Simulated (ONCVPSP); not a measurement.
# Am (Z = 95) ONCV: all-electron and pseudo phase curves

```
Element                 : Am (Z = 95)
Generator               : ONCVPSP 4.0.1
Type                    : optimised norm-conserving Vanderbilt (ONCV)
Functional              : PBE
Relativity              : scalar-relativistic
Frozen core             : [Xe] 4f14 5d10
Valence charge          : 17
Reference configuration : 5f7 6s2 6p6 7s2
Partial waves           : 6s+7s: rc 1.90 bohr, ncon 4, nbas 8, qcut 5.2 1/bohr, 2 projectors; 6p: rc 2.20 bohr, ncon 4, nbas 9, qcut 4.9 1/bohr, 2 projectors, debl 2.4 Ha; d scattering state at 0.02 Ha: rc 1.80 bohr, ncon 4, nbas 7, qcut 6 1/bohr, 2 projectors, debl 2.2 Ha; 5f: rc 1.35 bohr, ncon 3, nbas 7, qcut 13.9 1/bohr, 2 projectors, debl 2.5 Ha
Local potential         : polynomial inside 1.25 bohr (lpopt 5, dvloc0 0 Ha)
Core correction         : Teter function, fcfact 5, rcfact 1.05
```

In the d channel the program set the typed energies aside and used 0.050, 2.250 Ha.

The phase is arctan(r·R′/R) of the radial function R(r), unwrapped; energies in Ha, scanned from -3 to 5 Ha. A pole is an energy at which the radial function vanishes at the test radius. The pseudo phase is shifted by a multiple of π to meet the all-electron one at the reference energy, and phase errors are pseudo minus all-electron; the curves can meet again beyond the range given. Levels narrower than the energy grid can be missing from the lists of poles.

**Question.** For each channel, where are the poles, and over which energies does the pseudopotential scatter like the atom?

**Answer.**

```
channel  radius (bohr)  reference energy (Ha)  poles, all-electron  poles, pseudo  unbroken range about the reference energy with phases within 0.05 rad  phase error 1 Ha above the reference energy (rad)
      s           1.93                  -0.14                -1.18          -1.18                                                        the whole range                                             -0.000
      p           2.23                  -0.84                -0.19          -0.19                                                        the whole range                                             -0.001
      d           1.83                   0.05                 3.53     3.35, 4.42                                                              below 3.6                                             -0.001
      f           1.37                  -0.09                 1.66           1.66                                                        the whole range                                             +0.000
```

Note: ghosts flagged at negative energy: s at -121.6 eV; GHOST(+) flagged for p at 44.3 eV, d at 107.1 eV. A true bound ghost makes a file unfit for plane-wave use.

Phases in the s channel:

```tsv
E (Ha)	all-electron	pseudo
-2.98	0.875	0.875
-2.54	0.094	0.095
-2.10	-1.060	-1.060
-1.66	-1.419	-1.419
-1.22	-1.562	-1.562
-0.78	-1.649	-1.649
-0.34	-1.718	-1.718
0.10	-1.790	-1.790
0.54	-1.879	-1.879
0.98	-2.015	-2.015
1.42	-2.273	-2.275
1.86	-2.854	-2.861
2.30	-3.691	-3.702
2.74	-4.151	-4.159
3.18	-4.356	-4.362
3.62	-4.465	-4.471
4.06	-4.534	-4.540
4.50	-4.581	-4.587
4.94	-4.616	-4.623
```

The phases are scanned on a grid, which can step over a narrow ghost, so a range of agreement may be shorter than given.

The ONCVPSP run behind this took 4.2 s (wall time) on one thread (processor not recorded).
